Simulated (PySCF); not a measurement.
WCp(NCS)(CO)3: computed shieldings and shifts

WCp(NCS)(CO)3, C9H5NO3SW, point group C1.

Bonds: W1-C2, W1-C3, W1-C4, W1-C5, W1-C6, W1-N12, W1-C15, W1-C17, W1-C19, C2-C3, C2-C6, C3-C4, C4-C5, C5-C6, N12-C13, C13-S14, C15-O16, C17-O18, C19-O20. C2 carries H7; C3 carries H8; C4 carries H9; C5 carries H10; C6 carries H11.

GIAO calculations in PySCF 2.14.0 with density-fitted response routines on the PBE0-D3(BJ)/def2-SVP structure: isolated species, scalar relativity only through the core potential, equivalent atoms averaged; basis pcSseg-1 (def2-TZVP on W).

Task: Give the isotropic shieldings (ppm) with KT2, PBE0.

Result: 
```json
{"atoms": "S14", "environment": "sulfur bonded to C", "KT2": "614", "PBE0": "658"}
{"atoms": "O18", "environment": "oxygen bonded to C", "KT2": "-192.1", "PBE0": "-213.7"}
{"atoms": "O16/O20", "environment": "oxygen bonded to C", "KT2": "-127.4", "PBE0": "-151.2"}
{"atoms": "N12", "environment": "nitrogen bonded to C, W", "KT2": "196.5", "PBE0": "186.5"}
{"atoms": "C17", "environment": "carbon bonded to O, W", "KT2": "-60.5", "PBE0": "-80.6"}
{"atoms": "C15/C19", "environment": "carbon bonded to O, W", "KT2": "-33.5", "PBE0": "-55.5"}
{"atoms": "C13", "environment": "carbon bonded to N, S", "KT2": "28.7", "PBE0": "14.2"}
{"atoms": "C2/C3/C4/C5/C6", "environment": "carbon bonded to 2 C, W, H", "KT2": "90.2", "PBE0": "85.0"}
{"atoms": "H7/H8/H9/H10/H11", "environment": "hydrogen on a carbon bonded to 2 C, W", "KT2": "25.87", "PBE0": "25.87"}
{"atoms": "HOMO–LUMO gap (eV)", "environment": "–", "KT2": "1.79", "PBE0": "3.50"}
```

Task: And the chemical shifts, against references computed in the same way?

Result: 
```csv
atoms,"nucleus, reference",KT2,PBE0
S14,"33S, CS2",-95,-162
O18,"17O, H2O",522.7,548.3
O16/O20,"17O, H2O",458.1,485.8
N12,"15N, NH3",67.8,79.2
C17,"13C, TMS",243.7,265.0
C15/C19,"13C, TMS",216.8,240.0
C13,"13C, TMS",154.5,170.2
C2/C3/C4/C5/C6,"13C, TMS",93.0,99.4
H7/H8/H9/H10/H11,"1H, TMS",5.31,5.40
```

Task: Which part of the shielding of S14 depends on the functional?

Result: Diamagnetic: KT2 1059, PBE0 1057 ppm; paramagnetic: KT2 -446, PBE0 -399 ppm. The diamagnetic part, set mainly by inner electrons, hardly moves; the paramagnetic part goes with low-lying magnetically allowed excitations and carries the spread.

W is described by an effective core potential, so it has no shielding of its own here; spin–orbit effects on the atoms bonded to it, which can be large, are absent, and the values of these neighbours are rough. The averaged C atoms aren't alike in the static structure (σ from 61 to 101 ppm); the average presumes fast exchange among these sites. Unscaled 17O shifts of doubly bonded oxygen tend to come out too high, by tens of ppm or more. Experimental scales use liquid or dissolved standards, which lie at an offset from isolated NH3 (liquid NH3: subtract about 20 ppm) and H2O (liquid H2O: subtract about 36 ppm).

Wall time of the runs with 20 atoms in the input: KT2/pcSseg-1 W:def2-TZVP NMR shielding, 60 s; PBE0/pcSseg-1 W:def2-TZVP NMR shielding, 66 s. They ran on 2 threads of Intel Xeon 6975P-C. The times give a sense of scale, and aren't a controlled comparison. The hosts were shared with other jobs.
